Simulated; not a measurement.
Es+, 98 electrons, occupied as [Rn] 5f11 7s1 (the NIST ground configuration). Calculated with a radial shooting solver on a logarithmic mesh with Libxc functionals: Dirac Kohn-Sham, BLYP, spin-unpolarised, spherical densities, finite nucleus; open shells fill j = l - 1/2 first; Fermi nuclear charge, rms radius 5.85 fm (estimated from 0.836 A^(1/3) + 0.57 fm).

Unscreened Slater integrals over Kohn-Sham orbitals (cm^-1). Large and small components are both included.

integral          value
F0(7s1/2,7s1/2)   55925
F0(7s1/2,5f7/2)   70659
G3(7s1/2,5f7/2)  4280.7
F0(7s1/2,5f5/2)   70904
G3(7s1/2,5f5/2)  3890.4
F0(7s1/2,6p3/2)   68203
G1(7s1/2,6p3/2)  8984.4
F0(5f7/2,5f7/2)  170580
F2(5f7/2,5f7/2)   82692
F4(5f7/2,5f7/2)   53463
F6(5f7/2,5f7/2)   39084
F0(5f7/2,5f5/2)  173850
F2(5f7/2,5f5/2)   84483
F4(5f7/2,5f5/2)   54692
G2(5f7/2,5f5/2)   84343
G4(5f7/2,5f5/2)   54621
G6(5f7/2,5f5/2)   39960
F0(5f7/2,6p3/2)  131320
F2(5f7/2,6p3/2)   55690
G2(5f7/2,6p3/2)   36090
G4(5f7/2,6p3/2)   26376
F0(5f5/2,5f5/2)  177270
F2(5f5/2,5f5/2)   86453
F4(5f5/2,5f5/2)   56063
F0(5f5/2,6p3/2)  132740
F2(5f5/2,6p3/2)   55208
G2(5f5/2,6p3/2)   34377
G4(5f5/2,6p3/2)   25346
F0(6p3/2,6p3/2)  115270
F2(6p3/2,6p3/2)   62574

The calculation behind this needed 0.18 s (wall time) on one thread of Arm Neoverse V2. The host was shared with other jobs.
